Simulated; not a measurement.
Sc, configuration [Ar] 3d1 4s2. Calculated with a radial shooting solver on a logarithmic mesh with Libxc functionals: Dirac Kohn-Sham, PBEsol, spin-unpolarised, spherical densities, finite nucleus; open shells fill j = l - 1/2 first; Fermi nuclear charge, rms radius 3.5459 fm.

Radial electron density D(r) = 4 pi r^2 rho(r):

| r (bohr) | D(r) (e/bohr) |
|---|---|
| 0.00239 | 0.4333 |
| 0.00276 | 0.5670 |
| 0.003163 | 0.7295 |
| 0.003652 | 0.9499 |
| 0.004184 | 1.215 |
| 0.004833 | 1.572 |
| 0.005581 | 2.025 |
| 0.006394 | 2.561 |
| 0.007384 | 3.265 |
| 0.00846 | 4.083 |
| 0.00977 | 5.137 |
| 0.01128 | 6.409 |
| 0.01293 | 7.828 |
| 0.01493 | 9.569 |
| 0.0171 | 11.43 |
| 0.01975 | 13.61 |
| 0.02281 | 15.92 |
| 0.02614 | 18.15 |
| 0.03019 | 20.41 |
| 0.03458 | 22.30 |
| 0.03994 | 23.83 |
| 0.04613 | 24.71 |
| 0.05285 | 24.82 |
| 0.06103 | 24.13 |
| 0.06992 | 22.86 |
| 0.08075 | 21.13 |
| 0.09326 | 19.49 |
| 0.1068 | 18.49 |
| 0.1234 | 18.44 |
| 0.1414 | 19.51 |
| 0.1633 | 21.62 |
| 0.1886 | 24.06 |
| 0.216 | 25.83 |
| 0.2495 | 26.22 |
| 0.2881 | 24.54 |
| 0.3301 | 21.13 |
| 0.3812 | 16.38 |
| 0.4368 | 11.97 |
| 0.5044 | 8.546 |
| 0.5825 | 7.033 |
| 0.6674 | 7.186 |
| 0.7708 | 8.160 |
| 0.883 | 8.883 |
| 1.02 | 8.735 |
| 1.178 | 7.536 |
| 1.349 | 5.812 |
| 1.558 | 3.939 |
| 1.785 | 2.535 |
| 2.062 | 1.591 |
| 2.381 | 1.120 |
| 2.728 | 0.9281 |
| 3.151 | 0.8135 |
| 3.61 | 0.6931 |
| 4.169 | 0.5272 |
| 4.814 | 0.3472 |
| 5.516 | 0.2012 |
| 6.37 | 0.09559 |
| 7.298 | 0.04022 |
| 8.428 | 0.01327 |
| 9.734 | 0.003487 |
| 11.15 | 0.0007784 |
| 12.88 | 0.0001206 |

D(r) has 3 maxima, at r = 0.0504, 0.240, 0.934 bohr, and minima at 0.116, 0.611 bohr, inside which lie 2.15, 10.39 electrons.

The calculation behind this took 0.1 s (wall time) on one thread (processor not recorded).
